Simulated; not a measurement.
Species: La XXXI. Configuration: [Ar] 3d9.

All-electron calculation, Dirac Kohn-Sham, exchange-only PBE, spin-unpolarised, spherical densities, finite nucleus; open shells fill j = l - 1/2 first; Fermi nuclear charge, rms radius 4.855 fm. Program: a radial shooting solver on a logarithmic mesh with Libxc functionals.

Energy parts (eV):
| part | energy |
|---|---|
| total | -217507.81 |
| kinetic | 233512.36 |
| electron-nucleus | -497197.84 |
| Hartree | 50645.83 |
| exchange | -4468.16 |

Orbitals (lengths in bohr, moments of r in powers of bohr; r(90%) holds 90 % of the orbital's charge):
orbital  occ.  eigenvalue (eV)  r(90%)      <r>      <r^4>  <1/r>
1s1/2       2        -39852.41  0.0452  0.02506  1.917e-06  62.02
2s1/2       2        -7263.803   0.165   0.1067  0.0003131  14.63
2p1/2       2        -6921.100   0.147  0.08961  0.0001970  14.61
2p3/2       4        -6505.286   0.155  0.09566  0.0002432  13.29
3s1/2       2        -2333.106   0.407   0.2779    0.01162  5.406
3p1/2       2        -2190.645   0.399   0.2667    0.01061  5.327
3p3/2       4        -2104.468   0.414   0.2776    0.01231  4.998
3d3/2       4        -1861.192   0.383   0.2466   0.008847  4.873
3d5/2       5        -1842.171   0.387   0.2500   0.009258  4.789

The highest occupied level is 3d5/2 at -1842.2 eV. The density falls to 0.001 e/bohr^3 at r = 0.88 bohr. For comparison, the ionisation energy in NIST's Atomic Spectra Database is 1884 eV (theoretical). In exact Kohn-Sham theory the highest level is minus the ionisation energy, but local and semilocal functionals leave it too shallow, through self-interaction and a potential that decays too fast; potentials with the right tail come closer.

Beside tabulated values, note that spin-unpolarised runs miss the spin-polarisation part of the exchange energy of open shells.

Timing: the calculation behind this took 0.06 s on one thread (processor not recorded).
